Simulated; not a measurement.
Program: an electronic-structure code.

Input file:

```yaml
crystal:
  periodic: [false, false, false]
  atoms:
    - { symbol: C, position_ang: [-0.88705, 2.040297, 1.423587] }
    - { symbol: C, position_ang: [-0.8582, 0.799628, 0.917109] }
    - { symbol: C, position_ang: [0.171326, 0.316278, 0.009165] }
    - { symbol: C, position_ang: [0.208195, -0.926336, -0.503573] }
    - { symbol: Sb, position_ang: [1.768808, -1.544773, -1.83761] }
    - { symbol: H, position_ang: [-1.680019, 2.362726, 2.102283] }
    - { symbol: H, position_ang: [-0.114338, 2.773731, 1.172083] }
    - { symbol: H, position_ang: [-1.64702, 0.087329, 1.186868] }
    - { symbol: H, position_ang: [0.954063, 1.041546, -0.254002] }
    - { symbol: H, position_ang: [-0.579611, -1.640187, -0.233945] }
    - { symbol: H, position_ang: [2.048172, -3.034379, -1.022771] }
    - { symbol: H, position_ang: [0.692575, -2.330959, -2.925296] }
basis:
  gaussian: { orbitals: def2-SVP }
hamiltonian:
  xc: pbe0
  dispersion: d4
neb:
  order_check: false
  images: 5
  f_tol: 0.03
  max_iterations: 8
  final_atoms:
    - { symbol: C, position_ang: [-1.06454404, 1.67059301, 1.84045383] }
    - { symbol: C, position_ang: [-1.89938917, 1.08579863, 0.98365806] }
    - { symbol: C, position_ang: [0.9927257, 0.26777518, -1.00195501] }
    - { symbol: C, position_ang: [1.38413608, -0.79410709, -1.44975372] }
    - { symbol: Sb, position_ang: [2.08444637, -2.50681299, -2.43192463] }
    - { symbol: H, position_ang: [-0.11947059, 1.20075378, 2.12888363] }
    - { symbol: H, position_ang: [-1.29117447, 2.640174, 2.29431598] }
    - { symbol: H, position_ang: [-1.66903373, 0.11631362, 0.53127917] }
    - { symbol: H, position_ang: [0.62622141, 1.18909177, -0.58262704] }
    - { symbol: H, position_ang: [-2.84662012, 1.55157824, 0.69694804] }
    - { symbol: H, position_ang: [3.08056304, -2.98699487, -1.11844742] }
    - { symbol: H, position_ang: [0.79904053, -3.48926227, -1.85693289] }
  initial_path:
    images:
      - { positions_ang: [[-0.88705, 2.040297, 1.423587], [-0.8582, 0.799628, 0.917109], [0.171326, 0.316278, 0.009165], [0.208195, -0.926336, -0.503573], [1.768808, -1.544773, -1.83761], [-1.680019, 2.362726, 2.102283], [-0.114338, 2.773731, 1.172083], [-1.64702, 0.087329, 1.186868], [0.954063, 1.041546, -0.254002], [-0.579611, -1.640187, -0.233945], [2.048172, -3.034379, -1.022771], [0.692575, -2.330959, -2.925296]] }
      - { positions_ang: [[-0.83163525, 1.93487027, 1.45295195], [-0.88231309, 0.74881198, 0.87669599], [0.1413746, 0.27246127, -0.04246763], [0.14909693, -0.92465975, -0.61566821], [1.67522448, -1.56247554, -1.95687784], [-1.63651451, 2.27805083, 2.12720307], [-0.02489755, 2.63900774, 1.25257362], [-1.69871499, 0.09042625, 1.09394633], [0.9795774, 0.95257376, -0.23836726], [-0.71586789, -1.15815938, -0.25058223], [2.20190034, -2.71258329, -0.95316773], [0.71967054, -2.61342315, -2.71234205]] }
      - { positions_ang: [[-0.7762205, 1.82944355, 1.4823169], [-0.90642618, 0.69799597, 0.83628297], [0.1114232, 0.22864454, -0.09410027], [0.08999885, -0.92298349, -0.72776342], [1.58164095, -1.58017809, -2.07614568], [-1.59301003, 2.19337565, 2.15212314], [0.06454291, 2.50428449, 1.33306423], [-1.75040998, 0.0935235, 1.00102466], [1.0050918, 0.86360152, -0.22273252], [-0.85212478, -0.67613175, -0.26721946], [2.35562867, -2.39078758, -0.88356447], [0.74676608, -2.8958873, -2.4993881]] }
      - { positions_ang: [[-0.72080574, 1.72401682, 1.51168185], [-0.93053928, 0.64717995, 0.79586996], [0.0814718, 0.18482781, -0.1457329], [0.03090078, -0.92130724, -0.83985862], [1.48805743, -1.59788063, -2.19541351], [-1.54950554, 2.10870048, 2.17704321], [0.15398336, 2.36956123, 1.41355485], [-1.80210496, 0.09662075, 0.90810299], [1.0306062, 0.77462928, -0.20709779], [-0.98838167, -0.19410413, -0.28385669], [2.50935701, -2.06899187, -0.8139612], [0.77386161, -3.17835145, -2.28643415]] }
      - { positions_ang: [[-0.83538518, 1.70620888, 1.62127251], [-1.25348924, 0.79338618, 0.85846599], [0.3852231, 0.21247693, -0.43114027], [0.48197922, -0.87890719, -1.04315699], [1.68685374, -1.90085809, -2.27425055], [-1.07282722, 1.80605158, 2.16099002], [-0.32773591, 2.45976549, 1.7071419], [-1.75774789, 0.10318504, 0.78249505], [0.89581127, 0.91278344, -0.33227421], [-1.60779448, 0.38779, 0.04307822], [2.69975902, -2.37499287, -0.91545661], [0.78225458, -3.28198839, -2.14326706]] }
      - { positions_ang: [[-0.94996461, 1.68840095, 1.73086317], [-1.57643921, 0.9395924, 0.92106203], [0.6889744, 0.24012606, -0.71654764], [0.93305765, -0.83650714, -1.24645535], [1.88565005, -2.20383554, -2.35308759], [-0.59614891, 1.50340268, 2.14493682], [-0.80945519, 2.54996974, 2.00072894], [-1.71339081, 0.10974933, 0.65688711], [0.76101634, 1.05093761, -0.45745062], [-2.2272073, 0.96968412, 0.37001313], [2.89016103, -2.68099387, -1.01695201], [0.79064756, -3.38562533, -2.00009997]] }
      - { positions_ang: [[-1.06454404, 1.67059301, 1.84045383], [-1.89938917, 1.08579863, 0.98365806], [0.9927257, 0.26777518, -1.00195501], [1.38413608, -0.79410709, -1.44975372], [2.08444637, -2.50681299, -2.43192463], [-0.11947059, 1.20075378, 2.12888363], [-1.29117447, 2.640174, 2.29431598], [-1.66903373, 0.11631362, 0.53127917], [0.62622141, 1.18909177, -0.58262704], [-2.84662012, 1.55157824, 0.69694804], [3.08056304, -2.98699487, -1.11844742], [0.79904053, -3.48926227, -1.85693289]] }
  n_images: 5
```

Launched with:

```bash
$ dft run input.yaml --threads 2 --pin off --max-ram 3072MiB --backend cpu --events-out ev --progress --plain --runs-dir out
```

Problem. What does the program answer?

Solution. The program refused the input.

```
Error: YAML parse error: error: line 48 column 3: unknown field `n_images`, expected one of images, spring, climbing, order_check, relax_end_points, f_tol, exx_force_gate, max_iterations, max_displacement, density_extrapolation, optimiser, initial_path, freeze_fraction, magnetization_jump, magnetization_bend, levels_near_fermi, parallel_images, constraints, final_atoms
  --> <input>:48:3
   |
46 |       - { positions_ang: [[-0.94996461, 1.68840095, 1.73086317], [-…
47 |       - { positions_ang: [[-1.06454404, 1.67059301, 1.84045383], [-…
48 |   n_images: 5
   |   ^ unknown field `n_images`, expected one of images, spring, climbing, order_check, relax_end_points, f_tol, exx_force_gate, max_iterations, max_displacement, density_extrapolation, optimiser, initial_path, freeze_fraction, magnetization_jump, magnetization_bend, levels_near_fermi, parallel_images, constraints, final_atoms
```

Timing: the PBE0-D4/def2-SVP path search behind this (12 atoms in its input) lasted 0.02 s of wall time on 2 threads of Arm Neoverse V1. The host was shared with other jobs. The program was a development build.
